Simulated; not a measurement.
Isomers of CH6AsBOSi, relaxed with PBE0-D4/def2-TZVP; electronic energies, one conformer each and not always the lowest. Functionals use def2-TZVPP; CBS adds triple-zeta CCSD(T) − MP2 to the MP2 limit of def2-TZVPP and def2-QZVPP.

Outer-core shells of As are correlated without core-valence functions. Scalar relativity is left out up to krypton. Spin–orbit coupling is left out.

Question: Order them by energy at frozen-core CCSD(T)/CBS, lowest first. (Estimate.)
A. `BC1O[AsH][SiH2]1`
B. `O=CB([SiH3])[AsH2]`
C. `O[SiH]1CB[AsH]1`

Answer: C (0.0 kcal/mol), A (63.4 kcal/mol), B (66.7 kcal/mol).

Question: How do PBE0-D4, B2PLYP, HF/CBS(def2), B3LYP place them (kcal/mol, against `O[SiH]1CB[AsH]1`)? (An estimate is asked.)

Answer: Computed: 
```csv
isomer,PBE0-D4,B2PLYP,HF/CBS(def2),B3LYP
`O=CB([SiH3])[AsH2]`,65.9,62.1,57.3,58.1
`BC1O[AsH][SiH2]1`,61.1,60.5,62.4,57.9
```

B3LYP here is the variant with VWN-RPA as its local correlation; programs differ in this.

Wall-clock times of runs on species here (11 atoms): PBE0-D4/def2-TZVPP single point (3 runs), 2.5 to 4.3 s each; CCSD(T)/def2-TZVPP single point (3 runs), 2.1 to 5.3 min each. They ran on 4 threads of Arm Neoverse V2 or Intel Xeon Platinum 8581C. The hosts were shared, and the program was a development build.
